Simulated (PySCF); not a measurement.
## [ThON]− at several levels of theory

Computed with PySCF 2.14.0 (density fitting, no spin-orbit coupling) at the geometry relaxed with PBE0:

```xyz
3
[ThON]− (singlet)
Th   -0.5200   -0.0137   -0.0215
O     0.4440    0.0117    1.6896
N     0.5017    0.0133   -1.6084
```

```json
{"level": "PBE0", "basis": "Th Stuttgart RSC 1997 with ECP60, O def2-SVP, N def2-SVP", "state": "singlet", "HOMO (eV)": "0.57", "gap (eV)": "1.50", "charge on Th1 (e)": "-0.03", "population of f-type functions on Th1 (core shells left out)": "1.10", "dipole about the centre of mass (D)": "8.04", "largest force component (eV/Å)": "0.01"}
{"level": "PBE0", "basis": "Th Stuttgart RSC 1997 with ECP60, O def2-TZVP, N def2-TZVP", "state": "singlet", "HOMO (eV)": "0.58", "gap (eV)": "1.47", "charge on Th1 (e)": "0.42", "population of f-type functions on Th1 (core shells left out)": "0.99", "dipole about the centre of mass (D)": "8.03", "largest force component (eV/Å)": "0.10"}
{"level": "PBE0", "basis": "Th cc-pVDZ-X2C, O x2c-SVPall, N x2c-SVPall", "state": "singlet", "HOMO (eV)": "0.54", "gap (eV)": "1.48", "charge on Th1 (e)": "-0.20", "population of f-type functions on Th1 (core shells left out)": "1.12", "dipole about the centre of mass (D)": "7.97", "largest force component (eV/Å)": "0.26"}
```

Charges are Mulliken's, which hang on the basis. The relaxation used the grid (50, 194), these runs (75, 302) or, all-electron (x2c bases, spin-free X2C Hamiltonian), (99, 590).

Order these levels, in the first row's basis, by the HOMO–LUMO gap they give here, smallest first.
A. r2SCAN
B. M06-L
C. revPBE
D. TPSSh

C (0.14 eV), A (0.39 eV), B (0.43 eV), D (0.71 eV).

And their other results?


```csv
level,state,HOMO (eV),gap (eV),charge on Th1 (e),population of f-type functions on Th1 (core shells left out),dipole about the centre of mass (D),largest force component (eV/Å)
TPSSh,singlet,1.20,0.71,-0.05,1.11,7.69,0.48
revPBE,singlet,1.43,0.14,-0.17,1.15,7.05,0.73
r2SCAN,singlet,1.51,0.39,-0.05,1.13,7.42,0.63
M06-L,singlet,1.68,0.43,0.11,1.15,6.41,0.68
```

In the first row's basis the gap widens with exact exchange: 0.1 to 0.4 eV for revPBE, r2SCAN, M06-L (none); 0.7 to 1.5 eV for TPSSh, PBE0 (a fixed share).

The gap of the closed shell is small, and it wasn't tested for a lower spin-broken solution at this geometry.

Small gap, closed shell not tested for a spin-broken solution: TPSSh, revPBE, r2SCAN, M06-L, PBE0 (small-core/TZVP), PBE0 (x2c-SVP).

The highest filled level of some runs lies above zero, as often for anions with such functionals and bases.

Timing: 7 timed runs behind this (inputs of 3 atoms) took 9.7 to 37 s of wall time each (median 14 s), on 2 threads of Intel Xeon Platinum 8259CL (Skylake/Cascade Lake). The hosts were shared with other jobs, which can slow a run.
